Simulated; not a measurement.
One composition, many first guesses: H8O2Si3, drawn as O[Si@@H]([SiH3])O[SiH3]. Multiplicity 1 throughout.

Start A:

```xyz
13

O      1.0352     2.3307    -0.7540
Si     0.5206     0.6989    -0.6257
Si     1.2267    -0.1188     1.3324
O     -1.2007     0.6475    -0.6949
Si    -1.6535    -1.0050    -0.5280
H      0.1969     2.8499    -0.8443
H      1.1383    -0.0667    -1.7233
H      0.0663    -0.5446     2.1285
H      1.9660     0.9245     2.0582
H      2.1091    -1.2706     1.0953
H     -1.1656    -1.5467     0.7502
H     -1.1192    -1.7951    -1.6488
H     -3.1202    -1.1039    -0.5456
```
Charge 0, spin multiplicity 1.

Method: PBE0/def2-TZVP, restricted.

|  | start | first stationary point | final structure | point group; torsions Si3-Si2-O4-Si5, H6-O1-Si2-Si3, O1-Si2-Si3-H8 (°) | ΔE (kcal/mol) |
|---|---|---|---|---|---|
| A | torsions set: Si3-Si2-O4-Si5 = -60 deg, H6-O1-Si2-Si3 = -120 deg, O1-Si2-Si3-H8 = 120 deg | minimum | same bonds | C1; 50, 167, 57 | 0.1 |
| B | torsions set: Si3-Si2-O4-Si5 = 0 deg, H6-O1-Si2-Si3 = 0 deg, O1-Si2-Si3-H8 = 180 deg | minimum | same bonds | C1; -166, -49, 176 | 0.0 |
| C | torsions set: Si3-Si2-O4-Si5 = 120 deg, H6-O1-Si2-Si3 = -120 deg, O1-Si2-Si3-H8 = 120 deg | minimum | same bonds | C1; -166, -49, 176 | 0.0 |
| D | torsions set: Si3-Si2-O4-Si5 = 60 deg, H6-O1-Si2-Si3 = -60 deg, O1-Si2-Si3-H8 = 0 deg | minimum | same bonds | C1; -167, -49, 56 | 0.0 |
| E | force-field geometry of the drawing | very flat minimum | same bonds | C1; -119, 170, 59 | 0.4 |

ΔE is the electronic energy of the final structure above the lowest one found. Bonds are judged by distance (1.2 times the sum of covalent radii, 1.32 for bridging hydrogen, 1.5 where pieces are held stiffly; atoms across a flat four-ring of two O, N, S or halogen bridges, and doubly bridged s-block atoms, are not joined). These are local relaxations, not a global search.
